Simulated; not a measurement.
La+, configuration [Xe] 5d2. Method: scalar-relativistic Kohn-Sham, PBE, spin-unpolarised, spherical densities, point nucleus; computed with a radial shooting solver on a logarithmic mesh with Libxc functionals.

Unscreened Slater integrals over Kohn-Sham orbitals (eV). Empty in this configuration: 4f.

F0(5d,5d): 8.5381
F2(5d,5d): 4.3489
F4(5d,5d): 2.8385
F0(5d,5p): 10.179
F2(5d,5p): 4.6763
G1(5d,5p): 5.2837
G3(5d,5p): 3.2476
F0(5d,5s): 10.525
G2(5d,5s): 3.2128
F0(5d,4d): 11.348
F2(5d,4d): 2.0228
F4(5d,4d): 0.81501
G0(5d,4d): 0.42197
G2(5d,4d): 0.50430
G4(5d,4d): 0.41458
F0(5d,4f): 10.868
F2(5d,4f): 3.0455
F4(5d,4f): 1.5790
G1(5d,4f): 1.9052
G3(5d,4f): 1.3909
G5(5d,4f): 1.0256
F0(5p,5p): 13.502
F2(5p,5p): 7.2754
F0(5p,5s): 14.437
G1(5p,5s): 9.6515
F0(5p,4d): 16.884
F2(5p,4d): 4.8192
G1(5p,4d): 1.3759
G3(5p,4d): 1.3332
F0(5p,4f): 15.559
F2(5p,4f): 5.9829
G2(5p,4f): 3.7081
G4(5p,4f): 2.7507
F0(5s,5s): 15.656
F0(5s,4d): 19.129
G2(5s,4d): 2.1400
F0(5s,4f): 17.309
G3(5s,4f): 4.0105
F0(4d,4d): 31.940
F2(4d,4d): 16.274
F4(4d,4d): 10.881
F0(4d,4f): 25.598
F2(4d,4f): 11.790
F4(4d,4f): 7.4251
G1(4d,4f): 13.876
G3(4d,4f): 8.5883
G5(4d,4f): 6.0390
F0(4f,4f): 21.549
F2(4f,4f): 9.8474
F4(4f,4f): 6.1035
F6(4f,4f): 4.3702

Derived for the open shells (J is the average intra-shell exchange parameter used in DFT+U). 5d: Racah B = F2/49 - 5 F4/441 = 0.05657 eV, C = 35 F4/441 = 0.2253 eV, C/B = 3.98, F4/F2 = 0.653, J = (F2 + F4)/14 = 0.5134 eV.

Time and hardware: the run behind this took 0.19 s of wall time on one thread (processor not recorded).
